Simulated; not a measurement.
Gas-phase electronic energies from the program, PBE0-D4/def2-TZVP geometries. CCSD(T)/CBS adds triple-zeta CCSD(T) − MP2 to the extrapolated MP2 energy (def2 sets, frozen cores). This one scheme is used for every species. Functionals use def2-TZVPP. B3LYP here is the variant with VWN-RPA as its local correlation; programs differ in this. HSE06 is defined as in plane-wave codes. def2 core potentials past Kr. For Sb outer-core shells are correlated without core-valence functions, which leaves a few kJ/mol of doubt a bond. Each species was taken in one conformer, which may not be the lowest.

Consider the redistribution: `C[SiH2][CH2][SbH2]` + `F[SiH2]S[SiH3]` → `C[SiH2]S[SiH2]F` + `[SiH3][CH2][SbH2]`.

(1) Is it downhill or uphill in electronic energy at CCSD(T)/CBS, and by how much? (Best estimate.)

(2) What do these levels give: BLYP-D4, B97M-V, B3LYP-D4, r2SCANh-D4, HSE06-D4, CAM-B3LYP-D4, ωB97X-V, r2SCAN0, CAM-B3LYP, MP2/def2-TZVPP, HF/CBS(def2), MP2/CBS(def2)? (Estimate.)

Largest T1 diagnostic among the species: 0.013.

Answers

(1) Computed: Downhill: ΔE = -9.1 kJ/mol.

(2) The calculation gave: BLYP-D4 -10.4, B97M-V -11.6, B3LYP-D4 -10.4, r2SCANh-D4 -10.6, HSE06-D4 -10.6, CAM-B3LYP-D4 -10.6, ωB97X-V -10.2, r2SCAN0 -10.5, CAM-B3LYP -10.7, MP2/def2-TZVPP -9.7, HF/CBS(def2) -9.4, MP2/CBS(def2) -9.4 kJ/mol.

At CCSD(T), def2-SVP lies −3.2 kJ/mol from the extrapolated value and def2-TZVPP −0.3 kJ/mol. Leaving LDA and LC-ωPBE aside and taking each functional with its dispersion term where it has one, the values, not all of them listed here, spread over 1.5 kJ/mol, from B97M-V to BHLYP-D4.

Wall-clock times of runs on species here (9 to 13 atoms): BLYP-D4/def2-TZVPP single point (4 runs), 1.8 to 3.3 s each; PBE0-D4/def2-TZVPP single point (4 runs), 2.8 to 7.5 s each; wB97X-V/def2-TZVPP single point (4 runs), 6.5 to 16 s each; PBE0-D4/def2-TZVP vibrational analysis (4 runs), 2.6 to 8.5 min each. They ran on 2 to 4 threads of Arm Neoverse V1 or Intel Xeon Platinum 8488C (where recorded). Some hosts were shared, and the program was a development build.
